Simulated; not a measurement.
Consider the ligand exchange at the Si–C bond: `C[Si](O)(O)[SiH3]` + silanol → `O[Si](O)([SiH3])O[SiH3]` + CH₄.

Isolated molecules relaxed with PBE0-D4/def2-TZVP; ΔE leaves out vibrations. CCSD(T)/CBS is the MP2 limit (def2-TZVPP, def2-QZVPP) plus CCSD(T) − MP2 in def2-TZVPP, frozen cores. This one scheme is used for every species. Functionals use def2-TZVPP. Each species was taken in one conformer, which may not be the lowest.

`C[Si](O)(O)[SiH3]`:

```xyz
13

C     0.524    0.083    1.729
Si   -0.333   -0.306    0.128
O    -1.907    0.124    0.389
O    -0.197   -1.900   -0.278
Si    0.553    0.814   -1.735
H     0.064   -0.469    2.554
H     0.448    1.148    1.959
H     1.581   -0.186    1.683
H    -2.514    0.021   -0.346
H    -0.451   -2.550    0.381
H     1.941    0.367   -2.036
H     0.583    2.283   -1.488
H    -0.290    0.571   -2.939
```

`O[SiH3]`:

Z-matrix (Å, degrees):
```
Si
O 1 1.648
H 1 1.489 2 111.7
H 1 1.489 2 111.7 3 120.9
H 1 1.481 2 105.9 3 -119.6
H 2 0.957 1 117.9 3 -60.5
```

`O[Si](O)([SiH3])O[SiH3]`:

Cartesian coordinates in Å:
```
O -1.351 -1.883 -0.681
Si -0.387 -0.833 0.130
O 0.446 -1.695 1.239
Si -1.560 0.815 1.298
O 0.589 -0.134 -0.980
Si 1.861 0.875 -1.206
H -1.571 -1.660 -1.587
H 0.710 -2.587 1.002
H -2.344 1.640 0.337
H -0.620 1.712 2.023
H -2.499 0.205 2.277
H 1.720 2.081 -0.348
H 3.131 0.183 -0.872
H 1.876 1.281 -2.632
```

CH₄:

```xyz
5

C     0.000    0.000    0.000
H    -0.371   -0.999    0.227
H    -0.770    0.735    0.231
H     0.255    0.061   -1.058
H     0.887    0.203    0.599
```

(1) Is it downhill or uphill in electronic energy at CCSD(T)/CBS, and by how much? (Best estimate.)

(2) What do these levels give: PBE-D4, r2SCAN-D4, PBE0-D4, B2PLYP, PBE0, MP2/def2-TZVPP, CCSD/def2-TZVPP, CCSD(T)/def2-TZVPP, HF/def2-QZVPP, MP2/def2-QZVPP, HF/CBS(def2), CCSD/CBS(def2)? (Estimate.)

Largest T1 diagnostic among the species: 0.013.

## Answers

(1) The program gave: Downhill: ΔE = -137.3 kJ/mol.

(2) Computed: PBE-D4 -124.1, r2SCAN-D4 -136.6, PBE0-D4 -129.8, B2PLYP -138.6, PBE0 -126.4, MP2/def2-TZVPP -137.5, CCSD/def2-TZVPP -139.1, CCSD(T)/def2-TZVPP -137.3, HF/def2-QZVPP -156.0, MP2/def2-QZVPP -138.2, HF/CBS(def2) -156.3, CCSD/CBS(def2) -139.2 kJ/mol.

From PBE to PBE0 (25 % exact exchange), in def2-TZVPP and without D4, ΔE moves by −5.8 kJ/mol. The D4 term adds −5.5 kJ/mol with B3LYP and −3.4 kJ/mol with PBE0; it sums over pairs of atoms, weighted by their polarisabilities, and B3LYP, whose exchange is more repulsive, gets the larger term.

B3LYP here is the variant with VWN-RPA as its local correlation; programs differ in this.

Wall-clock times of runs on species here (5 to 14 atoms): PBE0-D4/def2-TZVPP single point (4 runs), 0.25 to 2.8 s each on 2 to 4 threads, plus one NVIDIA H100 GPU for one of the runs; PBE-D4/def2-TZVPP single point (4 runs), 0.3 to 2.7 s each on 2 to 4 threads, plus one NVIDIA H100 GPU for one of the runs; CCSD(T)/def2-QZVPP single point, 4.8 s on 2 threads; MP2/def2-QZVPP single point (3 runs), 4.3 to 22 s each on 2 to 4 threads, plus one NVIDIA H100 GPU for one of the runs; PBE0-D4/def2-TZVP relaxation (4 runs), 0.85 to 66 s each on 2 to 4 threads, plus one NVIDIA H100 GPU for one of the runs; PBE0-D4/def2-TZVP vibrational analysis (3 runs), 1.7 s to 2.6 min each on 2 to 4 threads. They ran on AMD EPYC 7R13 or Intel Xeon Platinum 8488C (where recorded). Some hosts and some GPUs were shared, and the program was a development build.
